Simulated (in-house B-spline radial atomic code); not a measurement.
Radial electron density of Ac IV (Ac3+), [Xe] 4f14 5d10 6s2 6p6. Computed with an all-electron radial atomic-structure program (B-spline basis): Dirac-Kohn-Sham PBEsol, spherical fractional occupations, Fermi nucleus of rms radius 5.66974 fm.

Columns: r (bohr), 4πr²n(r) (electrons per bohr), bar.

```
0.000349    4.224 #
0.000435    5.877 ##
0.000542    8.117 ##
0.000675    11.13 ###
0.000841    15.16 ####
 0.00105    20.52 #####
 0.00131    27.49 #######
 0.00163    36.25 #########
 0.00203    47.17 ############
 0.00253    60.35 ################
 0.00315    75.45 ###################
 0.00392    91.79 ########################
 0.00489    108.2 ############################
 0.00609    122.5 ################################
 0.00759    132.3 ##################################
 0.00945    135.7 ###################################
  0.0118    132.2 ##################################
  0.0147    124.7 ################################
  0.0183    119.4 ###############################
  0.0228    123.5 ################################
  0.0284    139.7 ####################################
  0.0354    160.6 #########################################
  0.0441    170.9 ############################################
  0.0549    160.8 #########################################
  0.0684    141.7 #####################################
  0.0853    139.3 ####################################
   0.106    157.2 ########################################
   0.132    162.3 ##########################################
   0.165    131.3 ##################################
   0.205    100.8 ##########################
   0.256    106.3 ###########################
   0.319    115.7 ##############################
   0.398    89.88 #######################
   0.495    53.79 ##############
   0.617    37.94 ##########
   0.769    32.44 ########
   0.958    22.83 ######
    1.19    13.78 ####
    1.49    9.129 ##
    1.85    6.303 ##
    2.31    3.271 #
    2.88    1.096 
    3.59   0.2182 
    4.47  0.02389 
    5.57 0.001197 
    6.94 2.445e-05
```

On this grid the curve has 4 maxima, near 0.00945, 0.0441, 0.132, 0.319 bohr.

The 6p3/2 radial function P(r) = rR(r), positive near the nucleus, with its small component Q(r) (sign convention: Q ≈ (P' + κP/r)/2c):

| r (bohr) | P | Q |
| --- | --- | --- |
| 0.00105 | 0.001136 | -0.0001906 |
| 0.00163 | 0.002542 | -0.0004271 |
| 0.00253 | 0.005603 | -0.0009445 |
| 0.00392 | 0.01204 | -0.00204 |
| 0.00609 | 0.02504 | -0.004285 |
| 0.00945 | 0.0491 | -0.008545 |
| 0.0147 | 0.08792 | -0.01581 |
| 0.0228 | 0.1336 | -0.02572 |
| 0.0354 | 0.1495 | -0.03408 |
| 0.0549 | 0.06607 | -0.03065 |
| 0.0853 | -0.126 | -0.007751 |
| 0.132 | -0.1958 | 0.01765 |
| 0.205 | 0.1028 | 0.01224 |
| 0.319 | 0.2769 | -0.01121 |
| 0.495 | -0.2198 | -0.006648 |
| 0.769 | -0.3778 | 0.008126 |
| 1.19 | 0.4033 | 0.003554 |
| 1.85 | 0.8455 | -0.003668 |
| 2.88 | 0.4389 | -0.00264 |
| 4.47 | 0.07128 | -0.0004474 |
| 6.94 | 0.002394 | -1.492e-05 |

Cost: the calculation behind this took 2.6 s on one thread (processor not recorded).
